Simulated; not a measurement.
One change: `N[C](=O)[SnH3]` becomes `NC(=O)CCl`.

PBE0-D4/def2-TZVP geometries, multiplicity 1. Each molecule was computed in one conformer, which needn't be the lowest.

Elements past krypton have def2 core potentials.

| property | `N[C](=O)[SnH3]` |
| --- | --- |
| LUMO energy (B3LYP/def2-TZVPP) / eV | -0.35 |
| HOMO–LUMO gap (B3LYP/def2-TZVPP) / eV | 6.33 |
| size of the dipole moment (ωB97M-V/def2-TZVPP) / D | 3.41 |
| HOMO energy (PBE0/def2-TZVPP) / eV | -6.88 |
| HOMO energy (B3LYP/def2-TZVPP) / eV | -6.68 |
| HOMO–LUMO gap (ωB97M-V/def2-TZVPP) / eV | 10.57 |

Question: Give the same properties after the change, and the shifts. (Best estimate.)

Answer: the program gave:
| property | `NC(=O)CCl` | shift |
| --- | --- | --- |
| LUMO energy (B3LYP/def2-TZVPP) / eV | 0.13 | 0.48 |
| HOMO–LUMO gap (B3LYP/def2-TZVPP) / eV | 7.56 | 1.23 |
| size of the dipole moment (ωB97M-V/def2-TZVPP) / D | 2.26 | -1.15 |
| HOMO energy (PBE0/def2-TZVPP) / eV | -7.68 | -0.80 |
| HOMO energy (B3LYP/def2-TZVPP) / eV | -7.43 | -0.75 |
| HOMO–LUMO gap (ωB97M-V/def2-TZVPP) / eV | 12.45 | 1.88 |

With PBE0 the HOMO falls by 0.80 eV and the LUMO rises by 0.51 eV, so the gap widens by about 1.31 eV. PBE moves the HOMO by -0.52 eV and ωB97M-V by -0.96 eV. Dipoles are sizes alone; their direction can turn.

B3LYP here is the variant with VWN-RPA as its local correlation; programs differ in this.

Positive LUMOs are unbound, so they and the gaps depend on the basis.

Wall times of runs on species here (9 atoms): PBE0-D4/def2-TZVPP single point (2 runs), 2.6 to 4.4 s each on 2 to 4 threads; wB97M-V/def2-TZVPP single point (2 runs), 9.5 to 18 s each on 2 to 4 threads; PBE0-D4/def2-TZVP relaxation (2 runs), 35 to 42 s each on 2 to 4 threads; PBE0-D4/def2-TZVP vibrational analysis, 3.4 min on 2 threads. The processor was Arm Neoverse V1. The hosts were shared, so the times are rough. The program was a development build.
